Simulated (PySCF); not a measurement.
A survey of 17O NMR shifts

All values are calculated (PySCF 2.14.0 with density-fitted response routines): geometry: GFN2-xTB, shielding tensors at PBE0/pcSseg-1 (GIAO). Isolated molecule, non-relativistic Hamiltonian, one conformer, equivalent nuclei averaged.

Shieldings were converted by a linear fit to measured shifts: 17O (scatter 10.7 ppm rms, 12.2 ppm with the 3 outliers that the fit left out vs liquid water, solution or neat liquid). A few per cent of atoms miss by over 2 rms, more outside the fitted compound classes.

Task: Give the 17O shifts of `CC(C)O[Si@H](CCl)O[SiH3]`, `O=S(=O)(O)C(F)(F)C(F)(F)F`, `CC(=O)c1nnsc1F`, `C[S@@](=O)Cc1ccccc1`.

Result: 
```csv
compound,environment,δ (ppm)
[CH3:1][CH:2]([CH3:3])[O:4][Si@H:5]([CH2:6][Cl:7])[O:8][SiH3:9],"O4: oxygen bonded to C, Si",47.6
[CH3:1][CH:2]([CH3:3])[O:4][Si@H:5]([CH2:6][Cl:7])[O:8][SiH3:9],O8: oxygen bonded to 2 Si,-5.6
[O:1]=[S:2](=[O:3])([OH:4])[C:5]([F:6])([F:7])[C:8]([F:9])([F:10])[F:11],O1/3: S=O oxygen (×2),160.9
[O:1]=[S:2](=[O:3])([OH:4])[C:5]([F:6])([F:7])[C:8]([F:9])([F:10])[F:11],"O4: oxygen bonded to S, H",124.7
CC(=O)c1nnsc1F,ketone oxygen,557.5
C[S@@](=O)Cc1ccccc1,S=O oxygen,40.0
```

Run times: 4 timed runs behind this (PBE0/pcSseg-1 NMR shielding; inputs of 12 to 22 atoms) needed 27 s to 3.1 min of wall time each, on one thread of Arm Neoverse V2 or Intel Xeon at 2.5 GHz (where recorded). Some hosts were shared with other jobs, which can slow a run.
